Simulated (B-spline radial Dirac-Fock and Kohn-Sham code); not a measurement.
## Compton profile of Th⁷⁶⁺

System: thorium as Th⁷⁶⁺, configuration [Ne] 3s2 3p2.

Input file task.json (cfg lists n, l and occupation; rrms is the nuclear radius in fm):

```json
{"items": [{
  "Z": 90,
  "q": 76,
  "cfg": [[1, 0, 2], [2, 0, 2], [2, 1, 6], [3, 0, 2], [3, 1, 2]],
  "A": 232,
  "rrms": 5.7848,
  "do": ["scatter"],
  "s": [0.0, 0.08, 0.1, 0.12, 0.15, 0.19, 0.23, 0.29, 0.35, 0.44, 0.54, 0.67, 0.83, 1.03, 1.27, 1.58, 1.95, 2.42, 2.99, 3.7, 4.58, 5.67, 7.02],
  "pz": [0, 0.1, 0.14, 0.18, 0.25, 0.33, 0.45, 0.61, 0.82, 1.1, 1.5, 2.0, 2.7, 3.7, 5.0, 6.8, 9.2, 12.0, 17.0, 23.0, 31.0],
  "hv_scatter": [2000, 8047.8, 10000, 17479.3, 20000, 30000, 100000, 200000]
}]}
```

Command: `python xray_run.py task.json out`

Calculated with a radial B-spline solver, using the impulse approximation on Dirac-Fock orbitals of the configuration average with a finite nucleus. pz is in atomic units of momentum; subshell profiles are per electron, for a selection of subshells; open shells are spread over both j values by their weights.

```tsv
pz	J total	J 2s1/2	J 3s1/2	J 3p1/2	J 3p3/2
5	0.2927	0.0251	0.0375	0.0310	0.0333
6.8	0.2656	0.0235	0.0277	0.0294	0.0311
9.2	0.2277	0.0209	0.0165	0.0257	0.0260
12	0.1884	0.0176	0.00856	0.0195	0.0183
17	0.1394	0.0116	0.00499	0.00883	0.00701
23	0.1029	0.00606	0.00461	0.00269	0.00231
31	0.06779	0.00220	0.00233	0.00144	0.00189
```

Question: What is the peak value J(0), and which subshell contributes most to it?

Answer: J(0) = 0.3322. The 3s1/2 subshell gives the largest part, 33 %.

Mean momentum ⟨p⟩ by subshell (a.u.): 1s1/2 107, 2s1/2 38.6, 2p1/2 49.9, 2p3/2 40.9, 3s1/2 21.0, 3p1/2 24.8, 3p3/2 22.2.
